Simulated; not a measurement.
Ra, 88 electrons, occupied as [Rn] 7s2.

Method: Dirac Kohn-Sham, PBE, spin-unpolarised, spherical densities, point nucleus; computed with a radial shooting solver on a logarithmic mesh with Libxc functionals.

Energy parts (eV):
| part | energy |
|---|---|
| total | -681652.68 |
| kinetic | 817732.09 |
| electron-nucleus | -1744549.02 |
| Hartree | 257183.74 |
| exchange-correlation | -12019.49 |

Orbitals (lengths in bohr, moments of r in powers of bohr; <r^-3> diverges for s and p1/2):
orbital  occ.  eigenvalue (eV)   <1/r>  <r^-3>      <r>       <r^4>
1s1/2       2        -104023.2   113.8       -  0.01455   2.468e-07
2s1/2       2        -19096.31   28.49       -  0.06041  0.00003427
2p1/2       2        -18382.53   28.40       -  0.04921  0.00001987
2p3/2       4        -15305.85   21.65   30080  0.05890  0.00003509
3s1/2       2        -4735.681   10.40       -   0.1571    0.001224
3p1/2       2        -4412.733   10.30       -   0.1480    0.001048
3p3/2       4        -3712.346   8.523    7319   0.1655    0.001588
3d3/2       4        -3194.476   8.426    1296   0.1431    0.001019
3d5/2       6        -3049.323   8.052    1022   0.1484    0.001150
4s1/2       2        -1161.527   4.445       -   0.3436     0.02557
4p1/2       2        -1018.272   4.331       -   0.3429     0.02641
4p3/2       4        -839.9790   3.719    1879   0.3786     0.03882
4d3/2       4        -609.9417   3.533   308.2   0.3779     0.04217
4d5/2       6        -576.8426   3.402   236.9   0.3888     0.04706
4f5/2       6        -275.7652   3.112   56.29   0.3850     0.05619
4f7/2       8        -267.5362   3.062   52.96   0.3907     0.05938
5s1/2       2        -241.3047   1.928       -   0.7323      0.5078
5p1/2       2        -188.1203   1.813       -   0.7682      0.6336
5p3/2       4        -149.0333   1.589   409.2   0.8495      0.9489
5d3/2       4         -72.0815   1.351   52.63   0.9793       1.848
5d5/2       6         -66.5361   1.303   39.83    1.010       2.101
6s1/2       2         -34.7368  0.7846       -    1.678       14.43
6p1/2       2         -20.7136  0.6797       -    1.917       26.06
6p3/2       4         -15.0905  0.5892   56.49    2.177       44.32
7s1/2       2          -3.2811  0.2633       -    4.744       999.9

The highest occupied level is 7s1/2 at -3.281 eV. Summed over all electrons, <r^2> = 109.9 bohr^2, which gives a Langevin (diamagnetic) susceptibility term of -87 x 10^-6 cm^3/mol.

The run behind this needed 5.2 s of wall time on one thread (processor not recorded).
